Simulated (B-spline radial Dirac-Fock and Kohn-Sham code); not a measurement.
## Lr³²⁺: scattering cross sections and density moments

System: lawrencium as Lr³²⁺ in the configuration [Xe] 4f14 5d3.

Input of the calculation (task.json; shells as n, l, electrons):

```json
{"items": [{
  "Z": 103,
  "q": 32,
  "cfg": [[1, 0, 2], [2, 0, 2], [2, 1, 6], [3, 0, 2], [3, 1, 6], [3, 2, 10], [4, 0, 2], [4, 1, 6], [4, 2, 10], [4, 3, 14], [5, 0, 2], [5, 1, 6], [5, 2, 3]],
  "A": 266,
  "rrms": 5.9465,
  "do": ["scatter"],
  "s": [0.0, 0.05, 0.1, 0.15, 0.2, 0.25, 0.3, 0.35, 0.4, 0.45, 0.5, 0.6, 0.7, 0.8, 0.9, 1.0, 1.1, 1.2, 1.4, 1.6, 1.8, 2.0, 2.5, 3.0, 3.5, 4.0, 5.0, 6.0],
  "pz": [0, 0.1, 0.2, 0.3, 0.4, 0.5, 0.6, 0.8, 1.0, 1.2, 1.4, 1.6, 1.8, 2.0, 2.5, 3.0, 4.0, 5.0, 7.0, 10.0, 15.0, 20.0, 30.0, 40.0, 60.0, 100.0],
  "hv_scatter": [5000, 10000, 17479.3, 50000, 100000, 200000, 500000, 1000000]
}]}
```

Run with: `python xray_run.py task.json out`

Calculated with an atomic code on a B-spline grid, using configuration-average Dirac-Fock orbitals.

| Quantity | Value |
| --- | --- |
| Sum of ⟨r⟩ | 18.00 bohr |
| Sum of ⟨r²⟩ | 7.310 bohr² |
| Sum of ⟨1/r⟩ | 940.62 per bohr |
| Langevin diamagnetic susceptibility | -5.79 × 10⁻⁶ cm³/mol |
| Lamb shielding (α²/3)Σ⟨1/r⟩ | 16700 ppm |

Coherent scattering is the Thomson cross section weighted by f₀², without anomalous dispersion; incoherent scattering is Klein-Nishina weighted by S. The Lamb formula is the non-relativistic shielding expression. Electron correlation is left out. A dash stands where the photon energy is too low for the impulse approximation behind that column.

```
hν (keV)  coherent (b)  incoherent (b)  incoherent per electron (b)
       5          2987               –                            –
      10          2269           5.826                       0.0821
 17.4793          1435           10.95                        0.154
      50         380.3           22.04                        0.310
     100         128.6           25.97                        0.366
     200         39.72           25.09                        0.353
     500         7.582           19.56                        0.275
    1000         2.044           14.69                        0.207
```

Incoherent scattering overtakes coherent scattering between 200 and 500 keV.
